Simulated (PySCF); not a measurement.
CH3Li, charge +1, doublet, at a GFN2-xTB geometry (such geometries of metal compounds can be far from the true shape) (a state made from the parent by changing its charge; the spin is typed, not shown lowest), with bond 5-2 at 2.0 times its length.

PySCF was given this input:
```python
from pyscf import gto, scf, dft

mol = gto.M(
    atom='''
Li   -1.194380   -0.710977   -1.047513
C     0.349928    0.208301    0.306899
H     0.764664   -0.671145    0.781027
H    -0.266656    0.842739    0.929427
H     1.621203    1.214761   -1.125516
''',
    basis='def2-svp',
    charge=1,
    spin=1,
    verbose=4,
)

mf = dft.UKS(mol)
mf.xc = 'm062x'
mf.kernel()
```

Predict the number of basis functions from PySCF with M062X/def2-SVP.

38

Predict the Mulliken (on the basis functions themselves) charges in atom order from M062X/def2-SVP.

Li1 0.86, C2 -0.39, H3 0.17, H4 0.17, H5 0.20

What HOMO energy does M062X/def2-SVP give?

-14.13 eV

What total energy does M062X/def2-SVP give?

-46.909527 Ha

Estimate the nuclear repulsion energy that M062X/def2-SVP returns for this input.

13.8841 Eh

Give the <S^2> at the level M062X/def2-SVP.

0.776

These values belong to the state on which the SCF converged, which isn't the lowest: on the way the SCF passed through a lower energy, -46.909767 Ha. With a bond this stretched, a stability analysis and a restart from its orbitals are needed to look for the lower state.
